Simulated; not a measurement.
Two members of one family (Series [Mn(IV)(acac)2X2]), computed with an electronic-structure code in the gas phase. HOMO and LUMO are taken over both spins. Binding counts from free atoms in the multiplicity of their measured ground term, without zero-point energy. Sets without diffuse functions give affinities that are too small. The spins of the ions were chosen, not always searched. Names give formal oxidation states. A dash marks a value that wasn't run or was left out as unsound. The structures are stationary points that may keep the symmetry of their start. Remarks come from the PBE and PBE0 runs and from stability tests at other levels; not every state was tested. A HOMO above zero means that the electron is unbound at that level and held by the basis, or that self-interaction error raises the level; the energy of removing that electron tells which.

First: cis-MnF2(acac)2 (quartet, charge 0, PBE-D4/def2-SVP geometry; reduced ion quintet).

| atom | x (Å) | y (Å) | z (Å) |
| --- | --- | --- | --- |
| Mn1 | 0.341 | 0.868 | -0.109 |
| F2 | 0.749 | 2.124 | 1.052 |
| F3 | 0.790 | 1.783 | -1.543 |
| O4 | -0.131 | -0.281 | 1.389 |
| C5 | -1.044 | -0.010 | 2.246 |
| C6 | -0.988 | -0.821 | 3.515 |
| C7 | -2.062 | 0.948 | 2.050 |
| C8 | -2.250 | 1.618 | 0.825 |
| C9 | -3.458 | 2.494 | 0.604 |
| O10 | -1.463 | 1.535 | -0.185 |
| H11 | -1.872 | -0.667 | 4.159 |
| H12 | -0.888 | -1.896 | 3.263 |
| H13 | -0.073 | -0.539 | 4.077 |
| H14 | -2.805 | 1.092 | 2.844 |
| H15 | -4.166 | 2.461 | 1.452 |
| H16 | -3.972 | 2.184 | -0.326 |
| H17 | -3.118 | 3.538 | 0.448 |
| O18 | 2.124 | 0.142 | -0.024 |
| C19 | 2.673 | -0.545 | -0.959 |
| C20 | 4.168 | -0.694 | -0.828 |
| C21 | 1.980 | -1.156 | -2.023 |
| C22 | 0.571 | -1.190 | -2.095 |
| C23 | -0.123 | -1.996 | -3.164 |
| O24 | -0.211 | -0.584 | -1.282 |
| H25 | 4.594 | -1.375 | -1.586 |
| H26 | 4.635 | 0.307 | -0.925 |
| H27 | 4.413 | -1.063 | 0.188 |
| H28 | 2.557 | -1.726 | -2.764 |
| H29 | 0.574 | -2.632 | -3.738 |
| H30 | -0.633 | -1.297 | -3.859 |
| H31 | -0.912 | -2.621 | -2.704 |

| level | HOMO (eV) | LUMO (eV) | gap (eV) | vertical EA (eV) | binding per atom (eV) |
| --- | --- | --- | --- | --- | --- |
| PBE-D4/def2-SVP | -5.60 | -3.72 | 1.88 | – | 4.80 |
| PBE-D4/def2-TZVP | -5.74 | -3.80 | 1.94 | 1.21 | 4.72 |
| r2SCAN-D4/def2-TZVP | -6.11 | -3.69 | 2.42 | 1.38 | 4.58 |
| PBE0-D4/def2-SVP | -7.00 | -3.24 | 3.76 | – | 4.60 |
| PBE0-D4/def2-TZVP | -7.07 | -3.15 | 3.91 | 1.97 | 4.54 |

Metal–donor distances: 2 × F 1.76 Å, 4 × O 1.93 to 1.95 Å. Remarks: spin-contaminated (⟨S²⟩ up to 1.76) (doublet), HOMO above zero (-1 quintet).

Second: trans-Mn(OH)2(acac)2 (quartet, charge 0, PBE-D4/def2-SVP geometry; reduced ion quintet).

```
atom    x (Å)    y (Å)    z (Å)
 Mn1  -0.4586  -0.0991   0.1777
  O2  -2.0828  -0.5409   0.8917
  H3  -1.9760  -0.6928   1.8527
  O4   1.1702   0.3683  -0.5525
  H5   1.5878  -0.4285  -0.9350
  O6  -1.0574   1.6884  -0.2194
  C7  -1.2477   2.1467  -1.3973
  C8  -1.4317   3.6427  -1.4704
  C9  -1.3226   1.3619  -2.5693
 C10  -1.2656  -0.0459  -2.5646
 C11  -1.5089  -0.8246  -3.8347
 O12  -1.0427  -0.7700  -1.5303
 H13  -1.6983   3.9891  -2.4844
 H14  -2.2156   3.9540  -0.7512
 H15  -0.4898   4.1349  -1.1504
 H16  -1.5220   1.8702  -3.5220
 H17  -1.6946  -0.1683  -4.7044
 H18  -2.3781  -1.4977  -3.6896
 H19  -0.6343  -1.4746  -4.0405
 O20   0.2670  -1.8684   0.5596
 C21   1.2124  -2.1099   1.3925
 C22   1.7688  -3.5121   1.3270
 C23   1.7088  -1.1894   2.3387
 C24   1.1156   0.0706   2.5743
 C25   1.6260   0.9590   3.6813
 O26   0.1213   0.5418   1.9184
 H27   2.5767  -3.6834   2.0616
 H28   0.9502  -4.2388   1.5041
 H29   2.1505  -3.7099   0.3044
 H30   2.5304  -1.5071   2.9931
 H31   2.3405   0.4439   4.3492
 H32   0.7718   1.3527   4.2685
 H33   2.1287   1.8370   3.2217
```

**Question.** Estimate how these quantities change from the first to the second (second minus first).

**Answer.** 
```
              level  Δ HOMO (eV)  Δ LUMO (eV)  Δ gap (eV)  Δ vertical EA (eV)  Δ binding per atom (eV)
    PBE-D4/def2-SVP         0.77         0.40       -0.37                   –                    -0.08
   PBE-D4/def2-TZVP         0.68         0.37       -0.31               -0.24                    -0.07
r2SCAN-D4/def2-TZVP         0.51         0.27       -0.23               -0.20                    -0.07
   PBE0-D4/def2-SVP         0.37         0.37        0.00                   –                    -0.08
  PBE0-D4/def2-TZVP         0.34         0.31       -0.03               -0.17                    -0.07
```

Metal–donor distances: 6 × O 1.83 to 1.95 Å. Remarks: spin-contaminated (⟨S²⟩ up to 1.59) (doublet), HOMO above zero (-1 quintet).

Wall time of the runs with 31 to 33 atoms in the input: PBE-D4/def2-SVP single point (2 runs), 5.5 to 9 s each on 2 to 8 threads, plus one NVIDIA H100 GPU for one of the runs; PBE0-D4/def2-SVP single point (2 runs), 9.5 to 13 s each on 2 to 8 threads, plus one NVIDIA H100 GPU for one of the runs; PBE-D4/def2-TZVP single point (4 runs), 12 to 16 s each on 2 to 8 threads, plus one NVIDIA H100 GPU for 2 of the runs; r2SCAN-D4/def2-TZVP single point (4 runs), 12 to 20 s each on 2 to 8 threads, plus one NVIDIA H100 GPU for 2 of the runs; PBE0-D4/def2-TZVP single point (4 runs), 12 to 38 s each on 2 to 8 threads, plus one NVIDIA H100 GPU for 2 of the runs; PBE-D4/def2-SVP relaxation (2 runs), 2.4 min each on 2 to 8 threads, plus one NVIDIA H100 GPU for one of the runs. They ran on 2 to 8 threads of AMD EPYC 7R13 or Intel Xeon 6975P-C, plus one NVIDIA H100 GPU for 9 of the runs. Launch command of the longest: `dft run in.yaml --threads 8 --pin off --events-out ev --progress --plain --max-ram 19148MiB`. This isn't a like-for-like benchmark. The hosts and some GPUs were shared with other jobs. The program was a development build.
